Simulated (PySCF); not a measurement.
ClRb, charge -1, doublet, geometry from GFN2-xTB (such geometries of metal compounds can be far from the true shape) (a state made from the parent by changing its charge; the spin is typed, not shown lowest) (all electrons, no relativity) (in this run its highest filled SCF level lies above zero, so its values depend strongly on the basis, on diffuse functions most of all); B3LYP/3-21G run with PySCF.

Starting point, a job that works:

The PySCF input:
```python
from pyscf import gto, scf, dft

mol = gto.M(
    atom='''
Rb   -0.00000000   -0.00000000   -1.23734053
Cl    0.00000000    0.00000000    2.69303528
''',
    basis='3-21g',
    charge=-1,
    spin=1,
    verbose=5,
)

mf = dft.UKS(mol)
mf.xc = 'b3lyp'
mf.kernel()
```

It converges to -3384.59558 Eh.

Edit:
```diff
     spin=1,
+    max_memory=4,
 )
```

Q: What happens when this is run?

A: max_memory was typed in GB, but PySCF reads MB. The program accepts it and gives the same energy as the correct input, -3384.59558 Eh, so here the slip does no harm.

Edit:
```diff
     basis='3-21g',
-    charge=-1,
+    charge=0,
     spin=1,
```

Q: Predict the outcome of the edited job.

A: The charge was typed as 0. The program stops before any SCF cycle: `RuntimeError: Electron number 54 and spin 1 are not consistent`.

Edit:
```diff
-Cl    0.00000000    0.00000000    2.69303528
+Cl    0.00000000    0.00000000
 ''',
```

Q: What does the program do after this edit?

A: The z coordinate of atom 2 was lost. The program stops before any SCF cycle: `ValueError: Coordinates error in Cl    0.00000000    0.00000000`.

Edit:
```diff
-Cl    0.00000000    0.00000000    2.69303528
+Cl    0.00000000    0.00000000   -0.05822779
 ''',
```

Q: What happens when this is run?

A: Atom 2 was placed far too close to atom 1. The run ends without an error, but with the wrong result: -3381.31427 Eh against -3384.59558 Eh for the correct input (3.28 Eh). Signs: nuclear repulsion 282.29 Eh in place of 84.69 Eh; electrons on the grid 55.001 in place of 55.000.
